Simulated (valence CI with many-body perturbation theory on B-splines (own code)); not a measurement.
## Forbidden lines of Fm LXXVII

Computed by valence CI with perturbative core correlation (CI+MBPT): six valence electrons over a frozen Dirac-Fock core [Ar], a basis of 7 s, 7 p, 8 d, 6 f, 4 g, 1 h functions for each j, with the one-electron correlation potential Σ1 (screened to all orders), the two-electron term Σ2, the three-electron term Σ3, Breit, model QED; selected single and double excitations, second order for the rest, scaled by the run's own slope (own B-spline code, finite nucleus).

The last digits are not significant, and no measured levels were compared; by estimate large intervals hold to a few tenths of a per cent, small ones and those within an open d or f shell to about a per cent. Among the levels kept, up to 410 cm⁻¹ of a level comes from second order outside the variational space, and about a tenth of that is noise between levels of different J, which matters for small intervals. Only levels of the ground parity were solved; by the run's estimate the other parity begins above the list, which can be wrong where configurations are misplaced.

Lines 1 to 25 of 25 in falling wavelength, among levels below 2780600 cm⁻¹, chosen from the decays that carry over 1 % of a level's rate. Wavelengths and rates use the calculated energies. Electric multipoles are in the length gauge with retardation, E1 and E2 with the static RPA response of the core. M1 uses the relativistic operator with retardation. Weak lines are less certain than strong ones. Lines between different terms over intervals too small for the method are left out, as are lines whose strength nearly cancels. The highest levels of a list are the least certain. Branching is blank where the lifetime is uncertain.

Levels are named by their leading jj configuration (3d3/2^4 stands for four electrons in 3d with j = 3/2), which in mixed levels can hold well under half, so a name can repeat and another be missing. Letters in brackets count levels of one name in rising energy.

```
λ vac (Å)                      Upper                      Lower  Type   A (s⁻¹)  Branch %
    942.0      (3d3/2^4 3d5/2^2) J=2      (3d3/2^4 3d5/2^2) J=4    E2  8.18e-02     100.0
    438.0      (3d3/2^3 3d5/2^3) J=0  (3d3/2^3 3d5/2^3) J=1 [a]    M1  1.39e+05          
    396.8      (3d3/2^4 3d5/2^2) J=0      (3d3/2^4 3d5/2^2) J=2    E2  2.41e+01     100.0
    345.5  (3d3/2^3 3d5/2^3) J=4 [b]      (3d3/2^3 3d5/2^3) J=5    M1  2.49e+04       1.2
    269.7  (3d3/2^3 3d5/2^3) J=4 [b]  (3d3/2^3 3d5/2^3) J=4 [a]    M1  6.14e+04       3.0
    50.45  (3d3/2^3 3d5/2^3) J=1 [a]      (3d3/2^4 3d5/2^2) J=0    M1  4.64e+07      14.0
    46.10  (3d3/2^3 3d5/2^3) J=3 [a]      (3d3/2^4 3d5/2^2) J=2    M1  7.54e+07      26.5
    44.76  (3d3/2^3 3d5/2^3) J=1 [a]      (3d3/2^4 3d5/2^2) J=2    M1  2.85e+08      86.0
    44.06  (3d3/2^3 3d5/2^3) J=4 [a]      (3d3/2^4 3d5/2^2) J=4    M1  2.43e+08     100.0
    43.95  (3d3/2^3 3d5/2^3) J=3 [a]      (3d3/2^4 3d5/2^2) J=4    M1  2.09e+08      73.5
    43.31  (3d3/2^3 3d5/2^3) J=1 [b]      (3d3/2^4 3d5/2^2) J=0    M1  1.13e+08      94.4
    42.73      (3d3/2^3 3d5/2^3) J=6      (3d3/2^4 3d5/2^2) J=4    E2  1.40e+04     100.0
    42.58  (3d3/2^3 3d5/2^3) J=2 [a]      (3d3/2^4 3d5/2^2) J=2    M1  1.48e+08      99.9
    42.53      (3d3/2^3 3d5/2^3) J=5      (3d3/2^4 3d5/2^2) J=4    M1  5.11e+07      99.8
    42.31  (3d3/2^3 3d5/2^3) J=3 [b]      (3d3/2^4 3d5/2^2) J=2    M1  2.39e+07      30.5
    40.61      (3d3/2^3 3d5/2^3) J=0      (3d3/2^4 3d5/2^2) J=2    E2  4.26e+05          
    40.49  (3d3/2^3 3d5/2^3) J=3 [b]      (3d3/2^4 3d5/2^2) J=4    M1  5.42e+07      69.2
    39.46  (3d3/2^3 3d5/2^3) J=4 [b]      (3d3/2^4 3d5/2^2) J=2    E2  2.07e+04       1.0
    39.07  (3d3/2^3 3d5/2^3) J=3 [c]      (3d3/2^4 3d5/2^2) J=2    M1  3.21e+07      58.3
    39.05  (3d3/2^3 3d5/2^3) J=1 [b]      (3d3/2^4 3d5/2^2) J=2    M1  6.42e+06       5.4
    38.95  (3d3/2^3 3d5/2^3) J=2 [b]      (3d3/2^4 3d5/2^2) J=2    M1  1.63e+07      97.5
    37.87  (3d3/2^3 3d5/2^3) J=4 [b]      (3d3/2^4 3d5/2^2) J=4    M1  1.83e+06      89.8
    37.87  (3d3/2^3 3d5/2^3) J=4 [b]      (3d3/2^4 3d5/2^2) J=4    E2  9.16e+04       4.5
    37.52  (3d3/2^3 3d5/2^3) J=3 [c]      (3d3/2^4 3d5/2^2) J=4    M1  2.28e+07      41.5
    37.41  (3d3/2^3 3d5/2^3) J=2 [b]      (3d3/2^4 3d5/2^2) J=4    E2  2.01e+05       1.2
```

Time and hardware: the run behind this took 2.2 min on one thread of Intel Xeon at 2.3 GHz. The host was shared with other jobs.
